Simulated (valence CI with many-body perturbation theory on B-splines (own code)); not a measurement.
Results of a calculation; reference values are marked as such.
Fm XVIII: magnetic and hyperfine properties of the levels

Level of theory: configuration interaction combined with many-body perturbation theory (CI+MBPT): five valence electrons over a frozen Dirac-Fock core [Xe] 4f14 5d10, radial functions for each j: 7 s, 7 p, 7 d, 7 f, 4 g, 2 h, with the one-electron correlation potential Σ1 (screened to all orders), the two-electron term Σ2, the three-electron term Σ3, Breit, model QED; selected single and double excitations, second order for the rest, scaled by the run's own slope (own B-spline code, finite nucleus).

No measured levels were compared; by estimate terms of the open shell hold to a few per cent of their energy, and close levels can change places; configurations with another count of f electrons can be misplaced by thousands of cm⁻¹. Among the levels kept, up to 1500 cm⁻¹ of a level comes from second order outside the variational space, and about a tenth of that is noise between levels of different J, which matters for small intervals.

A/g_I is the dipole constant over the nuclear g factor μ/I (μ in nuclear magnetons, uniformly magnetised nucleus), B/Q the quadrupole constant per barn. Both hold the static response of the core; the bare values leave it out. Large factors of s and p1/2 electrons are usually good to 5 to 10 %; those of open d and f shells near neutrality can be off by tens of per cent, and small factors of p3/2, d and f electrons come from cancelling terms and can be off by a factor of two or in sign, in half-filled shells by more. B is blank for J = 1/2, where it vanishes, and for nearly pure S terms. Energies count from the lowest level.

Levels are named by their leading jj configuration (3d3/2^4 stands for four electrons in 3d with j = 3/2), which in mixed levels can hold well under half, so a name can repeat and another be missing. Letters in brackets count levels of one name in rising energy.

```csv
Level,E (cm⁻¹),g,A/g_I (MHz),A/g_I bare,B/Q (MHz/b),B/Q bare
(5f5/2^3 6s^2) J=9/2,0.0,0.786,2690,2620,582,552
(5f5/2^3 6s^2) J=3/2,13539,0.808,-4690,-4290,-258,-358
(5f5/2^2 5f7/2 6s^2) J=11/2 [a],19942,0.976,1750,1990,1200,852
(5f5/2^2 6s^2 6p1/2) J=9/2,20855,0.822,24800,23700,2680,1870
(5f5/2^3 6s^2) J=5/2,23978,0.756,13400,12700,852,730
(5f5/2^2 5f7/2 6s^2) J=9/2,30315,1.011,2750,3130,-1040,-846
(5f5/2^2 5f7/2 6s^2) J=5/2 [a],32726,0.955,11500,11100,-1360,-1060
(5f5/2^2 5f7/2 6s^2) J=13/2,33106,1.059,1600,2080,2670,1810
(5f5/2^2 5f7/2 6s^2) J=3/2 [a],33414,1.373,-677,241,-560,-522
(5f5/2^2 6s^2 6p1/2) J=7/2,34700,0.841,-20200,-18800,542,-3.64
(5f5/2^2 5f7/2 6s^2) J=7/2 [a],36423,1.018,3660,3970,-2290,-1760
(5f5/2^2 6s^2 6p1/2) J=5/2,39039,0.792,19800,18700,-493,-93.6
(5f5/2^2 6s^2 6p1/2) J=3/2,42916,0.739,-22900,-22000,-563,-231
(5f5/2^2 5f7/2 6s^2) J=15/2,43315,1.109,1290,1950,4360,2900
(5f5/2^2 5f7/2 6s^2) J=7/2 [b],43762,1.077,922,1300,1550,1030
(5f5/2^2 5f7/2 6s^2) J=11/2 [b],44357,1.034,8830,8800,1460,793
(5f5/2^2 5f7/2 6s^2) J=5/2 [b],48979,1.108,761,1380,1570,1220
(5f5/2 5f7/2 6s^2 6p1/2) J=9/2 [a],49161,1.085,-6740,-5840,870,228
(5f5/2 5f7/2^2 6s^2) J=13/2 [a],50655,0.996,2400,2520,3740,2750
(5f5/2^2 5f7/2 6s^2) J=1/2,51266,0.396,7660,7980,,
(5f5/2 5f7/2 6s^2 6p1/2) J=11/2,53113,1.060,8360,8420,1370,458
(5f5/2 5f7/2 6s^2 6p1/2) J=9/2 [b],53452,1.100,4610,4950,193,-17.5
(5f5/2^2 5f7/2 6s^2) J=3/2 [b],54149,1.006,-4580,-3710,-17.5,95.0
(5f5/2 5f7/2 6s^2 6p1/2) J=7/2 [a],54899,1.046,-1430,-874,-826,-554
(5f5/2 5f7/2 6s^2 6p1/2) J=5/2 [a],57674,1.065,-12100,-11100,-653,-353
(5f5/2 5f7/2^2 6s^2) J=9/2 [a],58834,1.069,3390,3720,-576,-486
(5f5/2 5f7/2^2 6s^2) J=7/2 [a],59823,1.060,3650,3800,-1430,-959
(5f5/2 5f7/2^2 6s^2) J=3/2 [a],60609,1.292,1740,2120,35.7,136
(5f5/2 5f7/2^2 6s^2) J=15/2,61032,1.050,1400,1740,5630,3970
(5f5/2^2 6s^2 6p1/2) J=1/2,62037,0.400,147000,139000,,
(5f5/2 5f7/2^2 6s^2) J=11/2 [a],62502,1.052,508,798,1240,815
(5f5/2 5f7/2 6s^2 6p1/2) J=9/2 [c],63634,1.081,7910,8000,462,-7.63
(5f5/2 5f7/2 6s^2 6p1/2) J=7/2 [b],65177,1.080,6710,6790,-199,-138
(5f5/2 5f7/2^2 6s^2) J=5/2 [a],66520,1.099,5920,6110,-2890,-2200
(5f5/2 5f7/2 6s^2 6p1/2) J=13/2,66780,1.093,13900,13800,2020,729
(5f5/2 5f7/2^2 6s^2) J=7/2 [b],72145,1.306,-1140,-232,3240,2130
(5f5/2 5f7/2 6s^2 6p1/2) J=3/2 [a],72158,1.206,-16600,-15000,-1160,-636
(5f5/2 6s^2 6p1/2^2) J=5/2,72773,1.008,1250,1780,-128,-475
(5f5/2 5f7/2^2 6s^2) J=11/2 [b],72916,1.142,862,1510,153,-74.1
(5f5/2 5f7/2^2 6s^2) J=9/2 [b],73489,1.038,2630,2810,1850,1430
```

Run time: the run behind this needed 23 min on one thread of Intel Xeon at 2.3 GHz. The host was shared with other jobs.
